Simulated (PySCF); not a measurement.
PySCF input for C₃H₄ClNSi, SMILES Cl[Si@H]1C=CC=N1, PBE/def2-TZVP. Geometry optimised at B3LYP-D3(BJ)/def2-SVP. The structure was generated by enumeration; whether it is a known compound was not checked.

```python
import numpy as np
from pyscf import gto, scf, dft, lo
from pyscf.data import radii
from pyscf.prop.polarizability import rks as pol

mol = gto.M(
    atom='''
    Cl    1.98804092    0.07361541   -0.71185344
    Si    0.37672032   -0.17852809    0.56206021
    C    -0.79165576    1.29541625    0.58508790
    C    -1.95732630    0.79777010    0.12527927
    C    -1.90335006   -0.66464742   -0.23791548
    N    -0.81131320   -1.32151543   -0.10833702
    H     0.88790186   -0.62254537    1.87975696
    H    -0.66023231    2.33579751    0.88669182
    H    -2.88562036    1.36659265    0.00499082
    H    -2.81964428   -1.15253894   -0.61512519
    ''',
    basis='def2-TZVP',
    charge=0,
    spin=0,
    max_memory=1600,
    verbose=4,
)
mf = dft.RKS(mol, xc='pbe').density_fit(auxbasis='def2-universal-jkfit')
mf.grids.level = 3
mf.conv_tol = 1e-10
mf.max_cycle = 100
mf.kernel()
mf.analyze()

dm = mf.make_rdm1()
dma, dmb = (dm[0], dm[1]) if dm.ndim == 3 else (dm / 2, dm / 2)
S, Zs, sl = mol.intor('int1e_ovlp'), mol.atom_charges(), mol.aoslice_by_atom()[:, 2:]
def atom_sum(d, blocks=sl):
    return np.array([d[p0:p1].sum() for p0, p1 in blocks])
pop = {'Mulliken': (atom_sum(np.diag(dma @ S)), atom_sum(np.diag(dmb @ S)))}
for name, c in (('lowdin', lo.orth_ao(mol, 'lowdin', pre_orth_ao=None)), ('meta_lowdin', lo.orth_ao(mol, 'meta_lowdin'))):
    c = S @ c
    pop[name] = (atom_sum(np.diag(c.T @ dma @ c)), atom_sum(np.diag(c.T @ dmb @ c)))
orbo = mf.mo_coeff[:, mf.mo_occ > 0]
c = S @ lo.vec_lowdin(lo.iao.iao(mol, orbo), S)
ref = lo.iao.reference_mol(mol).aoslice_by_atom()[:, 2:]
pop['IAO'] = (atom_sum(np.diag(c.T @ dma @ c), ref), atom_sum(np.diag(c.T @ dmb @ c), ref))
for name, (a, b) in pop.items():
    print(name, 'charges', (Zs - a - b).round(4), 'spin', (a - b).round(4))
PS, RS = (dma + dmb) @ S, (dma - dmb) @ S
mayer = np.array([[(PS[a:b, c:d] * PS[c:d, a:b].T + RS[a:b, c:d] * RS[c:d, a:b].T).sum() for c, d in sl] for a, b in sl])
c = S @ lo.orth_ao(mol, 'lowdin', pre_orth_ao=None)
wa, wb = c.T @ dma @ c, c.T @ dmb @ c
wiberg = np.array([[2 * (wa[a:b, e:f]**2 + wb[a:b, e:f]**2).sum() for e, f in sl] for a, b in sl])
for i in range(mol.natm):
    for j in range(i):
        if max(mayer[i, j], wiberg[i, j]) > 0.1:
            print(f'bond order {mol.atom_symbol(j)}{j + 1}-{mol.atom_symbol(i)}{i + 1}: Mayer {mayer[i, j]:.3f}, Wiberg (Lowdin) {wiberg[i, j]:.3f}')
# multipoles about the centre of nuclear charge
Zn = np.array([gto.charge(mol.atom_pure_symbol(i)) for i in range(mol.natm)])
O = Zn @ mol.atom_coords() / Zn.sum()
R = mol.atom_coords() - O
with mol.with_common_orig(O):
    r, rr = mol.intor('int1e_r'), mol.intor('int1e_rr').reshape(3, 3, mol.nao, mol.nao)
dip = (Zs @ R - np.einsum('xij,ij->x', r, dma + dmb)) * 2.541746473
q2 = np.einsum('a,ax,ay->xy', Zs, R, R) - np.einsum('xyij,ij->xy', rr, dma + dmb)
quad = (1.5 * q2 - 0.5 * np.trace(q2) * np.eye(3)) * 1.3450342
print('dipole / D', dip.round(4), 'traceless quadrupole (Buckingham) / D A', quad.round(4))
# charges fitted to the electrostatic potential on shells of 1.4 to 2.0 van der Waals radii
rv = radii.VDW[Zn]
leb = dft.LebedevGrid.MakeAngularGrid(50)[:, :3]
pts = np.vstack([p for s in (1.4, 1.6, 1.8, 2.0) for i in range(mol.natm) for p in [mol.atom_coord(i) + s * rv[i] * leb]
                 for p in [p[(np.linalg.norm(p[:, None] - mol.atom_coords(), axis=2) >= s * rv - 1e-6).all(1)]]])
A = 1 / np.linalg.norm(pts[:, None] - mol.atom_coords(), axis=2)
V = A @ Zs - np.hstack([np.einsum('gij,ij->g', mol.intor('int1e_grids', grids=p), dma + dmb) for p in np.array_split(pts, 40)])
n = mol.natm
esp = np.linalg.solve(np.block([[A.T @ A, np.ones((n, 1))], [np.ones((1, n)), np.zeros((1, 1))]]), np.r_[A.T @ V, mol.charge])[:n]
print('ESP charges', esp.round(4))
p = pol.Polarizability(mf)
p.max_cycle_cphf = 60
try:
    alpha = p.polarizability()
except RuntimeError as err:
    print('polarisability failed:', err)
```

Program output:

```
[...]
MO #173 energy= 3.11208697738758   occ= 0
MO #174 energy= 3.11847701984813   occ= 0
MO #175 energy= 3.13932976108666   occ= 0
MO #176 energy= 3.16303492775508   occ= 0
MO #177 energy= 3.18328856891379   occ= 0
MO #178 energy= 3.22473141717714   occ= 0
MO #179 energy= 3.25513785390094   occ= 0
MO #180 energy= 3.26474885145224   occ= 0
MO #181 energy= 3.31683864034137   occ= 0
MO #182 energy= 3.38234900182286   occ= 0
MO #183 energy= 3.43958274809389   occ= 0
MO #184 energy= 3.51457664237619   occ= 0
MO #185 energy= 3.56494367148219   occ= 0
MO #186 energy= 3.63944413641755   occ= 0
MO #187 energy= 3.69811149384219   occ= 0
MO #188 energy= 3.79657540614949   occ= 0
MO #189 energy= 3.86609690325683   occ= 0
MO #190 energy= 3.87414431236444   occ= 0
MO #191 energy= 3.93589508823398   occ= 0
MO #192 energy= 3.99994027375608   occ= 0
MO #193 energy= 4.06424981621667   occ= 0
MO #194 energy= 4.09036737520383   occ= 0
MO #195 energy= 4.22111686930168   occ= 0
MO #196 energy= 4.28010374659067   occ= 0
MO #197 energy= 4.38279021887838   occ= 0
MO #198 energy= 4.39354859191744   occ= 0
MO #199 energy= 4.55345169059789   occ= 0
MO #200 energy= 4.60725992418795   occ= 0
MO #201 energy= 4.67379643670099   occ= 0
MO #202 energy= 4.73708880106975   occ= 0
MO #203 energy= 4.76326484728081   occ= 0
MO #204 energy= 4.80094552473258   occ= 0
MO #205 energy= 4.90061883311386   occ= 0
MO #206 energy= 5.15173601650566   occ= 0
MO #207 energy= 5.19149260370417   occ= 0
MO #208 energy= 5.27482302445594   occ= 0
MO #209 energy= 5.33325416663646   occ= 0
MO #210 energy= 5.47511898422374   occ= 0
MO #211 energy= 6.07833169030439   occ= 0
MO #212 energy= 6.38912746904309   occ= 0
MO #213 energy= 6.49492376810262   occ= 0
MO #214 energy= 10.5491772293972   occ= 0
MO #215 energy= 10.5815975766419   occ= 0
MO #216 energy= 10.7498345133623   occ= 0
MO #217 energy= 11.4336565246521   occ= 0
MO #218 energy= 21.7547955554935   occ= 0
MO #219 energy= 22.2755857809101   occ= 0
MO #220 energy= 22.3714992214015   occ= 0
MO #221 energy= 24.7753268879376   occ= 0
MO #222 energy= 31.7295407497135   occ= 0
 ** Mulliken pop on meta-lowdin orthogonal AOs  **
 ** Mulliken pop  **
pop of  0 Cl 1s           1.99999
pop of  0 Cl 2s           1.99963
pop of  0 Cl 3s           1.86321
pop of  0 Cl 4s           0.00135
pop of  0 Cl 5s           0.00021
pop of  0 Cl 2px          1.99988
pop of  0 Cl 2py          1.99989
pop of  0 Cl 2pz          1.99988
pop of  0 Cl 3px          1.68630
pop of  0 Cl 3py          1.91175
pop of  0 Cl 3pz          1.77434
pop of  0 Cl 4px          0.00219
pop of  0 Cl 4py          0.00133
pop of  0 Cl 4pz          0.00193
pop of  0 Cl 5px          0.00033
pop of  0 Cl 5py          0.00015
pop of  0 Cl 5pz          0.00026
pop of  0 Cl 6px          0.00013
pop of  0 Cl 6py          0.00011
pop of  0 Cl 6pz          0.00012
pop of  0 Cl 3dxy         0.00269
pop of  0 Cl 3dyz         0.00169
pop of  0 Cl 3dz^2        0.00247
pop of  0 Cl 3dxz         0.00834
pop of  0 Cl 3dx2-y2      0.00392
pop of  0 Cl 4dxy         0.00025
pop of  0 Cl 4dyz         0.00018
pop of  0 Cl 4dz^2        0.00026
pop of  0 Cl 4dxz         0.00044
pop of  0 Cl 4dx2-y2      0.00027
pop of  0 Cl 4f-3         0.00016
pop of  0 Cl 4f-2         0.00024
pop of  0 Cl 4f-1         0.00003
pop of  0 Cl 4f+0         0.00018
pop of  0 Cl 4f+1         0.00039
pop of  0 Cl 4f+2         0.00050
pop of  0 Cl 4f+3         0.00018
pop of  1 Si 1s           1.99998
pop of  1 Si 2s           1.99958
pop of  1 Si 3s           1.02314
pop of  1 Si 4s           0.00851
pop of  1 Si 5s           0.00037
pop of  1 Si 2px          1.99978
pop of  1 Si 2py          1.99979
pop of  1 Si 2pz          1.99979
pop of  1 Si 3px          0.60426
pop of  1 Si 3py          0.66871
pop of  1 Si 3pz          0.73738
pop of  1 Si 4px          0.01222
pop of  1 Si 4py          0.01146
pop of  1 Si 4pz          0.01169
pop of  1 Si 5px          0.00094
pop of  1 Si 5py          0.00112
pop of  1 Si 5pz          0.00059
pop of  1 Si 6px          0.00010
pop of  1 Si 6py          0.00013
pop of  1 Si 6pz          0.00007
pop of  1 Si 3dxy         0.00963
pop of  1 Si 3dyz         0.01009
pop of  1 Si 3dz^2        0.01102
pop of  1 Si 3dxz         0.00880
pop of  1 Si 3dx2-y2      0.00928
pop of  1 Si 4dxy         0.00300
pop of  1 Si 4dyz         0.00129
pop of  1 Si 4dz^2        0.00194
pop of  1 Si 4dxz         0.00271
pop of  1 Si 4dx2-y2      0.00238
pop of  1 Si 4f-3         0.00079
pop of  1 Si 4f-2         0.00072
pop of  1 Si 4f-1         0.00036
pop of  1 Si 4f+0         0.00059
pop of  1 Si 4f+1         0.00122
pop of  1 Si 4f+2         0.00072
pop of  1 Si 4f+3         0.00077
pop of  2 C 1s            1.99985
pop of  2 C 2s            1.08180
pop of  2 C 3s            0.00346
pop of  2 C 4s            0.00158
pop of  2 C 5s            0.00017
pop of  2 C 2px           1.12525
pop of  2 C 2py           1.14253
pop of  2 C 2pz           0.97124
pop of  2 C 3px           0.00431
pop of  2 C 3py           0.00263
pop of  2 C 3pz           0.00352
pop of  2 C 4px           0.00094
pop of  2 C 4py           0.00084
pop of  2 C 4pz           0.00041
pop of  2 C 3dxy          0.00161
pop of  2 C 3dyz          0.00109
pop of  2 C 3dz^2         0.00186
pop of  2 C 3dxz          0.00074
pop of  2 C 3dx2-y2       0.00111
pop of  2 C 4dxy          0.00026
pop of  2 C 4dyz          0.00024
pop of  2 C 4dz^2         0.00028
pop of  2 C 4dxz          0.00024
pop of  2 C 4dx2-y2       0.00063
pop of  2 C 4f-3          0.00060
pop of  2 C 4f-2          0.00018
pop of  2 C 4f-1          0.00042
pop of  2 C 4f+0          0.00043
pop of  2 C 4f+1          0.00023
pop of  2 C 4f+2          0.00033
pop of  2 C 4f+3          0.00032
pop of  3 C 1s            1.99986
pop of  3 C 2s            1.02538
pop of  3 C 3s            0.00377
pop of  3 C 4s            0.00034
pop of  3 C 5s            0.00005
pop of  3 C 2px           1.08144
pop of  3 C 2py           1.02703
pop of  3 C 2pz           0.97297
pop of  3 C 3px           0.00342
pop of  3 C 3py           0.00413
pop of  3 C 3pz           0.00199
pop of  3 C 4px           0.00103
pop of  3 C 4py           0.00051
pop of  3 C 4pz           0.00033
pop of  3 C 3dxy          0.00098
pop of  3 C 3dyz          0.00061
pop of  3 C 3dz^2         0.00152
pop of  3 C 3dxz          0.00110
pop of  3 C 3dx2-y2       0.00131
pop of  3 C 4dxy          0.00058
pop of  3 C 4dyz          0.00013
pop of  3 C 4dz^2         0.00025
pop of  3 C 4dxz          0.00014
pop of  3 C 4dx2-y2       0.00023
pop of  3 C 4f-3          0.00081
pop of  3 C 4f-2          0.00022
pop of  3 C 4f-1          0.00024
pop of  3 C 4f+0          0.00034
pop of  3 C 4f+1          0.00039
pop of  3 C 4f+2          0.00024
pop of  3 C 4f+3          0.00007
pop of  4 C 1s            1.99986
pop of  4 C 2s            1.00730
pop of  4 C 3s            0.00525
pop of  4 C 4s            0.00092
pop of  4 C 5s            0.00014
pop of  4 C 2px           1.02412
pop of  4 C 2py           0.99451
pop of  4 C 2pz           0.89409
pop of  4 C 3px           0.00523
pop of  4 C 3py           0.00867
pop of  4 C 3pz           0.00121
pop of  4 C 4px           0.00163
pop of  4 C 4py           0.00040
pop of  4 C 4pz           0.00030
pop of  4 C 3dxy          0.00157
pop of  4 C 3dyz          0.00127
pop of  4 C 3dz^2         0.00159
pop of  4 C 3dxz          0.00230
pop of  4 C 3dx2-y2       0.00341
pop of  4 C 4dxy          0.00072
pop of  4 C 4dyz          0.00012
pop of  4 C 4dz^2         0.00025
pop of  4 C 4dxz          0.00013
pop of  4 C 4dx2-y2       0.00009
pop of  4 C 4f-3          0.00076
pop of  4 C 4f-2          0.00024
pop of  4 C 4f-1          0.00027
pop of  4 C 4f+0          0.00049
pop of  4 C 4f+1          0.00048
pop of  4 C 4f+2          0.00021
pop of  4 C 4f+3          0.00013
pop of  5 N 1s            1.99989
pop of  5 N 2s            1.47641
pop of  5 N 3s            0.00795
pop of  5 N 4s            0.00181
pop of  5 N 5s            0.00012
pop of  5 N 2px           1.21769
pop of  5 N 2py           1.56216
pop of  5 N 2pz           1.16062
pop of  5 N 3px           0.00367
pop of  5 N 3py           0.00982
pop of  5 N 3pz           0.00364
pop of  5 N 4px           0.00051
pop of  5 N 4py           0.00092
pop of  5 N 4pz           0.00036
pop of  5 N 3dxy          0.00422
pop of  5 N 3dyz          0.00359
pop of  5 N 3dz^2         0.00267
pop of  5 N 3dxz          0.00091
pop of  5 N 3dx2-y2       0.00232
pop of  5 N 4dxy          0.00035
pop of  5 N 4dyz          0.00034
pop of  5 N 4dz^2         0.00039
pop of  5 N 4dxz          0.00025
pop of  5 N 4dx2-y2       0.00013
pop of  5 N 4f-3          0.00046
pop of  5 N 4f-2          0.00016
pop of  5 N 4f-1          0.00010
pop of  5 N 4f+0          0.00013
pop of  5 N 4f+1          0.00021
pop of  5 N 4f+2          0.00009
pop of  5 N 4f+3          0.00006
pop of  6 H 1s            1.06675
pop of  6 H 2s            0.00470
pop of  6 H 3s            0.00097
pop of  6 H 2px           0.00071
pop of  6 H 2py           0.00057
pop of  6 H 2pz           0.00312
pop of  7 H 1s            0.84888
pop of  7 H 2s            0.00488
pop of  7 H 3s            0.00289
pop of  7 H 2px           0.00011
pop of  7 H 2py           0.00066
pop of  7 H 2pz           0.00019
pop of  8 H 1s            0.86400
pop of  8 H 2s            0.00511
pop of  8 H 3s            0.00289
pop of  8 H 2px           0.00052
pop of  8 H 2py           0.00032
pop of  8 H 2pz           0.00015
pop of  9 H 1s            0.87255
pop of  9 H 2s            0.00547
pop of  9 H 3s            0.00314
pop of  9 H 2px           0.00051
pop of  9 H 2py           0.00048
pop of  9 H 2pz           0.00016
 [note: PySCF takes these on meta-Lowdin orbitals]
 ** Mulliken atomic charges  **
charge of    0Cl =     -0.26516
charge of    1Si =      0.85507
charge of    2C =     -0.34913
charge of    3C =     -0.13142
charge of    4C =      0.04236
charge of    5N =     -0.46197
charge of    6H =     -0.07681
charge of    7H =      0.14239
charge of    8H =      0.12699
charge of    9H =      0.11770
Dipole moment(X, Y, Z, Debye): -1.90071,  1.90436,  0.90695
Mulliken charges [-0.2164  0.4566 -0.208  -0.1175 -0.0266 -0.2298 -0.0144  0.1316  0.1139
  0.1106] spin [0. 0. 0. 0. 0. 0. 0. 0. 0. 0.]
lowdin charges [ 0.2399 -0.0308 -0.2219 -0.1645 -0.2224  0.0128 -0.0207  0.1373  0.1387
  0.1315] spin [0. 0. 0. 0. 0. 0. 0. 0. 0. 0.]
meta_lowdin charges [-0.2652  0.8551 -0.3491 -0.1314  0.0424 -0.462  -0.0768  0.1424  0.127
  0.1177] spin [0. 0. 0. 0. 0. 0. 0. 0. 0. 0.]
IAO charges [-0.2831  1.0131 -0.4257 -0.1698  0.0312 -0.5349 -0.1063  0.1724  0.1569
  0.1462] spin [0. 0. 0. 0. 0. 0. 0. 0. 0. 0.]
bond order Cl1-Si2: Mayer 1.179, Wiberg (Lowdin) 1.822
bond order Si2-C3: Mayer 0.926, Wiberg (Lowdin) 1.053
bond order Si2-C4: Mayer 0.108, Wiberg (Lowdin) 0.322
bond order C3-C4: Mayer 1.873, Wiberg (Lowdin) 2.010
bond order Si2-C5: Mayer 0.092, Wiberg (Lowdin) 0.373
bond order C3-C5: Mayer 0.000, Wiberg (Lowdin) 0.258
bond order C4-C5: Mayer 1.011, Wiberg (Lowdin) 1.217
bond order Si2-N6: Mayer 1.073, Wiberg (Lowdin) 1.217
bond order C3-N6: Mayer 0.091, Wiberg (Lowdin) 0.157
bond order C4-N6: Mayer 0.004, Wiberg (Lowdin) 0.203
bond order C5-N6: Mayer 1.938, Wiberg (Lowdin) 2.268
bond order Si2-H7: Mayer 0.912, Wiberg (Lowdin) 0.900
bond order C3-H8: Mayer 0.931, Wiberg (Lowdin) 0.861
bond order C4-H8: Mayer 0.003, Wiberg (Lowdin) 0.111
bond order C3-H9: Mayer 0.007, Wiberg (Lowdin) 0.101
bond order C4-H9: Mayer 0.924, Wiberg (Lowdin) 0.842
bond order C5-H10: Mayer 0.936, Wiberg (Lowdin) 0.856
dipole / D [-1.9007  1.9044  0.9069] traceless quadrupole (Buckingham) / D A [[ 5.0892 -2.0305  2.4519]
 [-2.0305 -3.6046  0.5327]
 [ 2.4519  0.5327 -1.4846]]
ESP charges [-0.1184  0.3834 -0.2891 -0.1279  0.3428 -0.5052 -0.0085  0.1727  0.1134
  0.0368]
Isotropic polarizability 74.4607098597
Polarizability anisotropy 33.7885214972
 [note: in bohr^3; this anisotropy uses only the diagonal elements in the input frame, so it lies below the rotation-invariant value]
```

The run converged.
